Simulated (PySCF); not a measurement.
Spectra and structures to be paired. Theory: TDDFT CAM-B3LYP/def2-SVPD, vertical, gas phase, core orbitals frozen in the response (PySCF 2.14.0, density-fitted response routines). Geometries: PBE0-D3(BJ)/def2-SVP; one conformer of each isolated species. Triplets are in the Tamm–Dancoff approximation. Relativistic effects are left out although some hold elements past zinc.

A. `c1ncsn1`
B. `CC(C)O[SiH2]C#[C][GeH3]`
C. `C=CC[C@H]1CC[SiH2]C1`
D. `[SiH](O[SiH2]P)(O[SiH3])O[SiH3]`
E. `[SiH3]n1ccnc1C#CC(C)=C`

Lowest singlet levels (six at most, fewer where fewer were computed) with oscillator strengths:

1. 234 nm (f 0.001); 208 nm (f 0.096); 202 nm (f 0.002); 195 nm (f 0.000); 185 nm (f 0.037); 170 nm (f 0.019); T1 4.15 eV
2. 225 nm (f 0.000); 213 nm (f 0.001); 210 nm (f 0.000); 179 nm (f 0.012); 168 nm (f 0.001); 165 nm (f 0.003); T1 4.61 eV
3. 191 nm (f 0.040); 184 nm (f 0.031); 176 nm (f 0.014); 172 nm (f 0.309); 165 nm (f 0.018); 162 nm (f 0.010); T1 5.66 eV
4. 170 nm (f 0.130); 169 nm (f 0.336); 163 nm (f 0.005); 160 nm (f 0.018); 156 nm (f 0.016); 154 nm (f 0.066); T1 4.36 eV
5. 278 nm (f 0.567); 235 nm (f 0.000); 227 nm (f 0.000); 217 nm (f 0.001); 215 nm (f 0.006); 202 nm (f 0.084); T1 2.92 eV

Question: Which spectrum belongs to which structure?

Answer: 1 = A, 2 = B, 3 = D, 4 = C, 5 = E.
- A: S1 at 5.30 eV, HOMO-1→LUMO (98%); Löwdin shares by element: HOMO sulfur 40%, carbon 35%, nitrogen 15% or more; LUMO nitrogen 33%, carbon 27% or more, sulfur 24% (atoms not listed hold the other 16%); HOMO -9.57 and LUMO -0.43 eV; point group Cs, 1 of its 6 listed states under f = 0.0005.
- B: S1 at 5.50 eV, HOMO→LUMO (72%); Löwdin shares by element: HOMO carbon 63% or more, silicon 8%, hydrogen 6% or more (atoms not listed hold the other 23%); LUMO carbon 46% or more, silicon 18%, germanium 11% (atoms not listed hold the other 25%); HOMO -9.30 and LUMO 0.37 eV.
- C: S1 at 7.28 eV, HOMO→LUMO (44%), HOMO→LUMO+5 (19%), HOMO→LUMO+2 (17%); Löwdin shares by element: HOMO carbon 82% or more (atoms not listed hold the other 18%); LUMO carbon 24% or more, silicon 18% (atoms not listed hold the other 58%); HOMO -8.71 and LUMO 1.23 eV.
- D: S1 at 6.47 eV, HOMO→LUMO (23%), HOMO→LUMO+5 (21%), HOMO→LUMO+2 (19%); Löwdin shares by element: HOMO phosphorus 62%, silicon 15% or more, hydrogen 12% or more; LUMO silicon 47% (atoms not listed hold the other 53%); HOMO -8.89 and LUMO 0.53 eV.
- E: S1 at 4.46 eV, HOMO→LUMO (92%); Löwdin shares by element: HOMO carbon 54% or more (atoms not listed hold the other 46%); LUMO carbon 56% or more (atoms not listed hold the other 44%); HOMO -7.35 and LUMO -0.40 eV.

Without π bonds the low states are Rydberg-like; a valence basis with one diffuse set may place them up to an eV too high.

Time and hardware: 5 timed runs behind this (TDDFT CAM-B3LYP/def2-SVPD; inputs of 7 to 22 atoms) took 39 s to 11 min of wall time each (median 4.5 min), on one thread of various Arm Neoverse processors. The hosts were shared with other jobs.
